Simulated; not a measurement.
Reactions of C₃H₉OSb, SMILES `CC[O][SbH][CH3]`.

Computed with an electronic-structure code on PBE0-D4/def2-TZVP structures; ΔE is electronic, products minus reactants. CCSD(T)/CBS adds triple-zeta CCSD(T) − MP2 to the extrapolated MP2 energy (def2 sets, frozen cores). This one scheme is used for every species. Functionals use def2-TZVPP. def2 core potentials past Kr. For Sb outer-core shells are correlated without core-valence functions, which leaves a few kJ/mol of doubt a bond. One conformer a species, not always the lowest. Close contacts that the SMILES don't draw, and that count in the energies: Cl···B 2.28 Å in `B[SiH2][SiH2]Cl`; H···B 1.38 Å in `B[SiH2][SbH][CH3]`.

```csv
reaction,r2SCAN-D4 (kJ/mol),CCSD(T)/CBS(def2) (kJ/mol)
`CC[O][SbH][CH3]` + CH₃SH → `C[S][SbH][CH3]` + ethanol,-42,-40
`CC[O][SbH][CH3]` + `OC(=S)S` → `CCOC(=S)S` + `[CH3][SbH][OH]`,5,7
`CC[O][SbH][CH3]` + `B[SiH2][SiH2]Cl` → `B[SiH2][SbH][CH3]` + `CCO[SiH2]Cl`,-186,-179
`CC[O][SbH][CH3]` + H₂S → `[CH3][SbH][SH]` + ethanol,-42,-38
`CC[O][SbH][CH3]` + `OC(F)(F)F` → `CCOC(F)(F)F` + `[CH3][SbH][OH]`,-14,-12
`CC[O][SbH][CH3]` + H₂ → `[CH3][SbH2]` + ethanol,-8,-5
`CC[O][SbH][CH3]` + `CB(N)F` → `[CH3][SbH][NH2]` + `CCOB(C)F`,1,1
`CC[O][SbH][CH3]` → `[CH3][SbH2]` + acetaldehyde,90,98
`CC[O][SbH][CH3]` + `CCC(=O)O` → `[CH3][SbH][OH]` + `CCOC(=O)CC`,-11,-10
`CC[O][SbH][CH3]` + `B[SiH2]OC` → `CC[O][SbH][O]C` + `B[SiH2]C`,35,41
```

Largest T1 diagnostic: 0.017, for `OC(=S)S`.

Wall-clock times of runs on species here: PBE0-D4/def2-TZVP vibrational analysis (19 runs), 0.15 s to 5.1 min each. They ran on 2 to 4 threads of various AMD EPYC, Arm Neoverse and Intel Xeon processors (where recorded), plus one NVIDIA H100 GPU for one of the runs. Some shared hosts and GPUs; development build.
